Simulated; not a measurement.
`C[Te]C=N` and `C[Te]C(C)=N` differ in one atom or group.

PBE0-D4/def2-TZVP geometries, multiplicity 1. Each molecule was computed in one conformer, which needn't be the lowest.

Elements past krypton have def2 core potentials.

```
                                        property  `C[Te]C=N`
size of the dipole moment (B3LYP/def2-TZVPP) / D        2.83
           LUMO energy (ωB97M-V/def2-TZVPP) / eV        1.20
            HOMO–LUMO gap (PBE0/def2-TZVPP) / eV        5.50
             LUMO energy (B3LYP/def2-TZVPP) / eV       -0.83
  size of the dipole moment (PBE/def2-TZVPP) / D        2.77
              LUMO energy (PBE0/def2-TZVPP) / eV       -0.58
```

Question: What does the change do to each property? (An estimate is asked.)

Answer: Computed: 
```json
{"property": "size of the dipole moment (B3LYP/def2-TZVPP) / D", "`C[Te]C(C)=N`": "2.39", "shift": "-0.44"}
{"property": "LUMO energy (ωB97M-V/def2-TZVPP) / eV", "`C[Te]C(C)=N`": "1.03", "shift": "-0.17"}
{"property": "HOMO–LUMO gap (PBE0/def2-TZVPP) / eV", "`C[Te]C(C)=N`": "5.38", "shift": "-0.12"}
{"property": "LUMO energy (B3LYP/def2-TZVPP) / eV", "`C[Te]C(C)=N`": "-0.96", "shift": "-0.13"}
{"property": "size of the dipole moment (PBE/def2-TZVPP) / D", "`C[Te]C(C)=N`": "2.28", "shift": "-0.49"}
{"property": "LUMO energy (PBE0/def2-TZVPP) / eV", "`C[Te]C(C)=N`": "-0.71", "shift": "-0.13"}
```

Dipoles are sizes alone; their direction can turn.

B3LYP here is the variant with VWN-RPA as its local correlation; programs differ in this.

Spin–orbit coupling is left out; it splits and shifts lone-pair levels of the heavy atoms by tenths of an eV.

Positive LUMOs are unbound, so they and the gaps depend on the basis.

Wall times of runs on species here (9 to 12 atoms): PBE0-D4/def2-TZVPP single point (2 runs), 1.6 to 19 s each; wB97M-V/def2-TZVPP single point (2 runs), 6.5 to 51 s each; PBE0-D4/def2-TZVP relaxation (2 runs), 38 s to 2.2 min each. They ran on 4 threads of AMD EPYC or Arm Neoverse V2. The hosts were shared, so the times are rough. The program was a development build.
